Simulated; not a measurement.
Program: an electronic-structure code. Geometries: PBE0-D4/def2-TZVP. ΔE: electronic, gas phase. CCSD(T)/CBS is the MP2 limit (def2-TZVPP, def2-QZVPP) plus CCSD(T) − MP2 in def2-TZVPP, frozen cores. Functionals use def2-TZVPP. B3LYP here is the variant with VWN-RPA as its local correlation; programs differ in this. Each species was taken in one conformer, which may not be the lowest.

Reaction (formal exchange of groups at the Si–C bond): `NC[SiH]([SiH3])S` + `BNCC` → `BN[SiH]([SiH3])S` + `CCCN`

```
          level  ΔE (kJ/mol)
         PBE-D4        -71.0
       B3LYP-D4        -79.3
        ωB97M-V        -82.4
  HF/def2-TZVPP        -92.9
CCSD/def2-TZVPP        -86.3
 MP2/def2-QZVPP        -88.0
   HF/CBS(def2)        -93.5
 CCSD/CBS(def2)        -86.6
```

Task: What does CCSD(T)/CBS give? (Estimate.)

Result: the program gave: -85.2 kJ/mol. The listed levels differ from it by 14.2, 5.9, 2.8, -7.7, -1.1, -2.8, -8.3, -1.4 kJ/mol.

Largest T1 diagnostic among the species: 0.013.

From PBE to PBE0 (25 % exact exchange), in def2-TZVPP and without D4, ΔE moves by −5.8 kJ/mol. In def2-TZVPP, CCSD(T) changes the Hartree–Fock value by +7.9 kJ/mol (the triples alone add +1.3 kJ/mol) and MP2 changes it by +5.2 kJ/mol.

CCSD(T)/CBS has its own doubt, a few kJ/mol and more with outer-core shells, so smaller differences from it don't rank the levels.

Wall times of runs on species here (12 to 14 atoms): PBE0-D4/def2-TZVPP single point (4 runs), 1.9 to 4.3 s each on 2 to 4 threads, plus one NVIDIA H100 GPU for one of the runs; PBE0-D4/def2-TZVP vibrational analysis (2 runs), 1.7 to 2.9 min each on 2 to 4 threads. They ran on AMD EPYC 7R13 or Arm Neoverse V2 (where recorded). Some hosts and some GPUs were shared with other jobs. The program was a development build.
